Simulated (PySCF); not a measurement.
Compound: C₃H₇NOSi.
Geometry (GFN2-xTB, Å), atoms numbered from 1 in this order:
```
atom  x, y, z in Å
O1    -2.488    0.829    0.208
Si2   -1.033    0.615   -0.489
C3     0.529    1.227    0.354
C4     1.403    0.236    0.470
C5     0.963   -1.102   -0.036
N6    -0.440   -0.996   -0.362
H7    -2.651    0.530    1.099
H8    -1.309    1.167   -1.811
H9     0.755    2.229    0.679
H10    2.394    0.317    0.894
H11    1.123   -1.876    0.729
H12    1.569   -1.380   -0.912
H13   -0.818   -1.796   -0.841
```

Lines to be assigned: C 1s: 289.54 (area 1), 290.42 (area 1), 291.60 (area 1) eV; N 1s: 404.27 eV; O 1s: 538.22 eV; Si 1s: 1846.80 eV; Si 2p3/2: 106.77 eV.

Method: delta-SCF UKS SCAN, pcX-2 on the ionised atom, pcseg-1 elsewhere, spin-free X2C (PySCF 2.14.0). Isolated species at its GFN2-xTB geometry (one conformer only).

(1) Assign the C 1s lines to atoms.

Results:

(1) 289.54 eV: C3 (alkene CH carbon); 290.42 eV: C4 (alkene CH carbon); 291.60 eV: C5 (sp3 carbon bound to nitrogen). The listed C 1s values span 2.06 eV, from C3 (bonded to C (double bond), H and Si) to C5 (bonded to N, C and 2 H). The widest gap between neighbouring values is 1.18 eV, between 290.42 and 291.60 eV. Summing the Pauling electronegativity differences to the bonded atoms, each weighted by its formal bond order, gives -1.00 for the lowest site and -0.21 for the highest; no listed site has a larger sum than the highest.

Bonded neighbours of each site: O1: H and Si; Si2: O, N, C and H; C3: C (double bond), H and Si; C4: C (double bond), C and H; C5: N, C and 2 H; N6: C, H and Si.

Which photon wavelength matches the C 1s of C4 threshold?

λ = hc/E = 12398.42 eV Å / 290.42 eV = 42.691 Å.

Spin–orbit and ligand-field terms were added within each 2p shell after the spin-free SCF. 2p1/2 minus 2p3/2 (ligand field included): Si 0.63 eV.

The PySCF run behind this (13 atoms in its input) needed 84 s of wall time on one thread of Arm Neoverse V1, with a peak memory of 0.66 GiB. The host was shared with other jobs.
